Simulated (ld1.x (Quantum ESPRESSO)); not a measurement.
## Pseudopotential generation for Zr (Z = 40): ultrasoft, PW91, fully relativistic.

- Element: Zr (Z = 40)
- Generator: ld1.x (Quantum ESPRESSO) 7.5
- Type: ultrasoft
- Functional: PW91
- Relativity: fully relativistic
- Frozen core: [Ar] 3d10
- Valence charge: 12
- Reference configuration: 4s2 4p6 4d2 5s1.75 5p0.25
- Partial waves: 4s (bound): rcut 2.10, rcutus 2.45 bohr; 5s (bound): rcut 2.10, rcutus 2.45 bohr; 4p (bound): rcut 2.30, rcutus 2.50 bohr; 5p (bound): rcut 2.30, rcutus 2.50 bohr; 4d (bound): rcut 1.75, rcutus 2.05 bohr; 4d channel at 5.1 Ry: rcut 1.75, rcutus 2.05 bohr
- Local potential: all-electron potential smoothed inside 1.55 bohr (lloc = -1)
- Core correction: none
- Augmentation charge: built from norm-conserving waves at rcut, not smoothed further

Open shells are filled in proportion to 2j + 1 (rel_dist='average').

Does the generator finish with these settings?

No. ld1.x (Quantum ESPRESSO) 7.5 stopped with "run_pseudo: Errors in PS-KS equation": the pseudo-atom solver did not find the valence states with the expected number of nodes, which is the usual sign of a ghost state. Before that it printed "Warning: n=1, l=0 expected 0 nodes, found 1".

Timing: the calculation behind this lasted 1.7 s of wall time on one thread (processor not recorded).
